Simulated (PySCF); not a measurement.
**What binds AtBr: the parts of the energy along the bond**

State: ¹Σ⁺, singlet, closed shell. RHF-based CCSD(T) in PySCF 2.14 with At cc-pVTZ-PP with ECP60, Br cc-pVTZ-PP with ECP10 and At cc-pVQZ-PP with ECP60, Br cc-pVQZ-PP with ECP10 (frozen core orbitals: 18; scalar-relativistic core potentials). Correlation energies are extrapolated as n⁻³ (n = 3, 4), Hartree–Fock as (n+1)·exp(−9√n). All energies in eV from At + Br.

```json
{"R (Å)": "2.2624", "HF/CBS": "0.235", "CCSD corr.": "-1.252", "(T)": "-0.1444", "total": "-1.161"}
{"R (Å)": "2.3653", "HF/CBS": "-0.333", "CCSD corr.": "-1.257", "(T)": "-0.1518", "total": "-1.742"}
{"R (Å)": "2.4681", "HF/CBS": "-0.596", "CCSD corr.": "-1.265", "(T)": "-0.1603", "total": "-2.021"}
{"R (Å)": "2.5710", "HF/CBS": "-0.649", "CCSD corr.": "-1.278", "(T)": "-0.1703", "total": "-2.097"}
{"R (Å)": "2.6738", "HF/CBS": "-0.561", "CCSD corr.": "-1.296", "(T)": "-0.1821", "total": "-2.039"}
{"R (Å)": "2.8023", "HF/CBS": "-0.326", "CCSD corr.": "-1.327", "(T)": "-0.2000", "total": "-1.853"}
{"R (Å)": "2.9309", "HF/CBS": "-0.010", "CCSD corr.": "-1.369", "(T)": "-0.2224", "total": "-1.601"}
```

A fit to the total gives Re = 2.5704 Å, De = 2.097 eV, ωe = 243.7 cm⁻¹, Be = 0.04448 cm⁻¹ (masses 209.9871 and 78.9183 u).

Q: At R = 2.5710 Å the CCSD correlation energy is -0.307963 hartree in the smaller basis and -0.343066 in the larger. Extrapolate it.

A: (4³·E4 − 3³·E3)/(4³ − 3³) = -0.36868 hartree; the larger basis holds 93.1 % of it.

The T1 diagnostic is 0.009. The open-shell atoms are computed with UHF. Spin–orbit coupling, excitations beyond (T) and corrections to the Born–Oppenheimer picture are left out, and spin–orbit coupling matters for open p, d or f shells this heavy.
